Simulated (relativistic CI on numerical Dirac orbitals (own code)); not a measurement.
**Electric-dipole transitions in Th XVIII**

Method of calculation: Dirac-Coulomb-Breit CI, KLI orbitals optimised for each configuration, a model potential for QED, unscaled Slater integrals (own radial code, finite nucleus).

Configurations in the expansion (outside the closed core [Kr] 4d10 4f14): 5s²5p⁶5d⁵, 5s²5p⁶5d⁴5f, 5s²5p⁵5d⁶, 5s²5p⁶5d⁴6s, 5s²5p⁶5d⁴6p, 5s5p⁶5d⁶, 5s²5p⁶5d³5f6s, 5s²5p⁶5d³6s6p, 5s²5p⁶5d⁴7s, 5s²5p⁶5d³6s², 5s²5p⁶5d²5f6s², 5s²5p⁶5d²6s²6p, 5s²5p⁶5d²6s²7s, 5p⁶5d⁷, 5p⁵5d⁸. Double excitations out of closed p, d and f shells are left out; levels of such configurations are missing from the list, as are those of other unlisted configurations, and high levels can miss mixing partners.

| λ vac (nm) | Lower | Upper | A (s⁻¹) | gf | Branching (%) |
| --- | --- | --- | --- | --- | --- |
| 11.061 | 5s²5p⁶5d⁵ ⁶S5/2 [2] | 5s²5p⁶5d⁴5f ²G°7/2 [197] | 1.12e+10 | 1.64e-01 | 32.6 |
| 11.115 | 5s²5p⁶5d⁵ ⁶S5/2 [2] | 5s²5p⁵5d⁶ ²F°7/2 [188] | 7.47e+09 | 1.11e-01 | 29.0 |
| 11.174 | 5s²5p⁶5d⁵ ⁶S5/2 [2] | 5s²5p⁶5d⁴5f ⁴D°7/2 [180] | 7.68e+09 | 1.15e-01 | 28.5 |
| 11.299 | 5s²5p⁶5d⁵ ⁶S5/2 [2] | 5s²5p⁶5d⁴5f ⁴P°5/2 [167] | 9.87e+09 | 1.13e-01 | 30.7 |
| 11.392 | 5s²5p⁶5d⁵ ⁴G11/2 [5] | 5s²5p⁶5d⁴5f ⁴I°9/2 [198] | 1.13e+10 | 2.19e-01 | 46.8 |
| 11.442 | 5s²5p⁶5d⁵ ⁴G11/2 [5] | 5s²5p⁶5d⁴5f ⁴L°13/2 [192] | 2.31e+10 | 6.34e-01 | 99.4 |
| 11.488 | 5s²5p⁶5d⁵ ⁶S5/2 [2] | 5s²5p⁶5d⁴5f ⁴H°7/2 [145] | 6.20e+09 | 9.81e-02 | 37.7 |
| 11.511 | 5s²5p⁶5d⁵ ⁴G11/2 [5] | 5s²5p⁶5d⁴5f ⁴G°11/2 [183] | 7.42e+09 | 1.77e-01 | 62.8 |
| 11.533 | 5s²5p⁶5d⁵ ⁴D5/2 [7] | 5s²5p⁶5d⁴5f ²G°7/2 [197] | 1.05e+10 | 1.67e-01 | 30.4 |
| 11.551 | 5s²5p⁶5d⁵ ⁴P5/2 [1] | 5s²5p⁶5d⁴5f ⁴G°7/2 [90] | 1.88e+10 | 3.01e-01 | 94.1 |
| 11.576 | 5s²5p⁶5d⁵ ⁴G11/2 [5] | 5s²5p⁵5d⁶ ⁴G°11/2 [172] | 7.64e+09 | 1.84e-01 | 62.9 |
| 11.593 | 5s²5p⁶5d⁵ ⁴G7/2 [3] | 5s²5p⁶5d⁴5f ⁴P°5/2 [167] | 1.34e+10 | 1.62e-01 | 41.8 |
| 11.662 | 5s²5p⁶5d⁵ ²F7/2 [9] | 5s²5p⁶5d⁴5f ⁴I°9/2 [198] | 9.09e+09 | 1.85e-01 | 37.7 |
| 11.707 | 5s²5p⁶5d⁵ ⁴G9/2 [6] | 5s²5p⁶5d⁴5f ⁴H°7/2 [170] | 2.15e+10 | 3.54e-01 | 70.2 |
| 11.725 | 5s²5p⁶5d⁵ ⁴G11/2 [5] | 5s²5p⁶5d⁴5f ⁴I°9/2 [157] | 7.42e+09 | 1.53e-01 | 46.7 |
| 11.804 | 5s²5p⁶5d⁵ ⁴G9/2 [6] | 5s²5p⁶5d⁴5f ⁴H°7/2 [159] | 8.03e+09 | 1.34e-01 | 64.0 |
| 11.903 | 5s²5p⁶5d⁵ ⁴G11/2 [5] | 5s²5p⁶5d⁴5f ⁴F°9/2 [139] | 1.18e+10 | 2.51e-01 | 73.8 |
| 12.085 | 5s²5p⁶5d⁵ ⁴G11/2 [5] | 5s²5p⁵5d⁶ ²G°9/2 [118] | 1.39e+10 | 3.04e-01 | 84.1 |
| 49.989 | 5s²5p⁶5d⁴6s ⁶D3/2 [39] | 5s²5p⁶5d⁴6p ⁶F°3/2 [189] | 2.95e+09 | 4.42e-01 | 11.1 |
| 51.962 | 5s²5p⁶5d⁴6s ⁴P1/2 [38] | 5s²5p⁶5d⁴6p ⁴D°1/2 [109] | 5.98e+09 | 4.85e-01 | 71.4 |

Terms are leading LS components. Brackets give the number of a level in order of energy, since labels repeat. The list gives strong lines, with weight on those to low levels, without lines whose two gauges differ by over a factor of 2.5, among the lowest 200 of 1774 levels, so that lines to higher ones, which can be the strongest, are missing. Levels whose partners in the same complex of configurations lie outside the list can be far off, and so can their lines. Rates are taken at the computed energies, electric ones in the length gauge.

At this charge energies of transitions that change n are usually good to better than 1 %, and those within a shell (Δn = 0) to a few per cent. Terms inside the open d or f shell come out 10 to 20 % too wide with unscaled integrals.

LS names give the leading component of a level, which can be under half, so a name can repeat, a term be missing and a line seem to break the LS rules.

The calculation behind this needed 1.7 s (wall time) on one thread of Arm Neoverse V2. The host was shared, so the time is rough.
